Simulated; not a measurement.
Cost and result up the ladder for GaH2(iPr) (C₃H₉Ga) (13 atoms). The state is a singlet with charge 0. Geometry: PBE0-D4/def2-SVP.

Cartesian coordinates in Å:
```
Ga 1.098 0.746 -1.331
H 2.029 0.180 -2.472
H 1.058 2.305 -1.072
C -0.012 -0.426 -0.167
C -1.463 0.048 -0.128
C 0.594 -0.470 1.237
H 0.019 -1.444 -0.592
H -1.944 0.025 -1.120
H -1.545 1.080 0.254
H -2.072 -0.590 0.539
H -0.007 -1.111 1.908
H 1.621 -0.872 1.245
H 0.626 0.531 1.701
```

The program on 4 threads of Arm Neoverse V1 on a shared host. Times are rough, and most runs start from the orbitals of an earlier one. ωB97X-V/def2-TZVP serves as the yardstick here, not as an exact answer. Differences are given only for rows in sets of like size (and for xTB, whose basis is part of the method), since another set adds its own error. Binding counts from free atoms at the same level (Ga doublet, H doublet, C triplet; other spins of the atoms weren't run), without zero-point energy or a counterpoise term.

The 6-31G sets use Cartesian d functions. HSE06 is defined as in plane-wave codes, on full-range PBE exchange.

```json
{"level": "HF/6-31G", "functions": "74", "wall time": "0.5 s", "binding energy per atom (eV)": "2.66", "difference from ωB97X-V/def2-TZVP (eV)": "–"}
{"level": "PBE-D4/def2-SVP", "functions": "119", "wall time": "1.2 s", "binding energy per atom (eV)": "3.67", "difference from ωB97X-V/def2-TZVP (eV)": "–"}
{"level": "PBE0-D4/def2-SVP", "functions": "119", "wall time": "2 s", "binding energy per atom (eV)": "3.65", "difference from ωB97X-V/def2-TZVP (eV)": "–"}
{"level": "PBE-D4/def2-TZVP", "functions": "195", "wall time": "2.3 s", "binding energy per atom (eV)": "3.65", "difference from ωB97X-V/def2-TZVP (eV)": "0.03"}
{"level": "BLYP-D4/def2-TZVP (with forces)", "functions": "195", "wall time": "2.8 s", "binding energy per atom (eV)": "3.57", "difference from ωB97X-V/def2-TZVP (eV)": "-0.05"}
{"level": "PBE-D4/def2-TZVPD", "functions": "246", "wall time": "3.5 s", "binding energy per atom (eV)": "3.65", "difference from ωB97X-V/def2-TZVP (eV)": "0.03"}
{"level": "BHLYP-D4/def2-TZVP", "functions": "195", "wall time": "3.5 s", "binding energy per atom (eV)": "3.54", "difference from ωB97X-V/def2-TZVP (eV)": "-0.08"}
{"level": "PBE0-D4/def2-TZVP", "functions": "195", "wall time": "3.7 s", "binding energy per atom (eV)": "3.62", "difference from ωB97X-V/def2-TZVP (eV)": "0.00"}
{"level": "HSE06-D4/def2-TZVP", "functions": "195", "wall time": "4 s", "binding energy per atom (eV)": "3.62", "difference from ωB97X-V/def2-TZVP (eV)": "0.00"}
{"level": "CAM-B3LYP-D4/def2-TZVP", "functions": "195", "wall time": "4.1 s", "binding energy per atom (eV)": "3.62", "difference from ωB97X-V/def2-TZVP (eV)": "0.00"}
{"level": "r2SCAN-D4/def2-TZVP", "functions": "195", "wall time": "4.5 s", "binding energy per atom (eV)": "3.62", "difference from ωB97X-V/def2-TZVP (eV)": "0.00"}
{"level": "r2SCAN0-D4/def2-TZVP", "functions": "195", "wall time": "5.5 s", "binding energy per atom (eV)": "3.59", "difference from ωB97X-V/def2-TZVP (eV)": "-0.03"}
{"level": "r2SCAN-D4/def2-TZVPD", "functions": "246", "wall time": "7 s", "binding energy per atom (eV)": "3.62", "difference from ωB97X-V/def2-TZVP (eV)": "0.00"}
{"level": "ωB97X-V/def2-TZVP", "functions": "195", "wall time": "9 s", "binding energy per atom (eV)": "3.62", "difference from ωB97X-V/def2-TZVP (eV)": "0.00"}
```
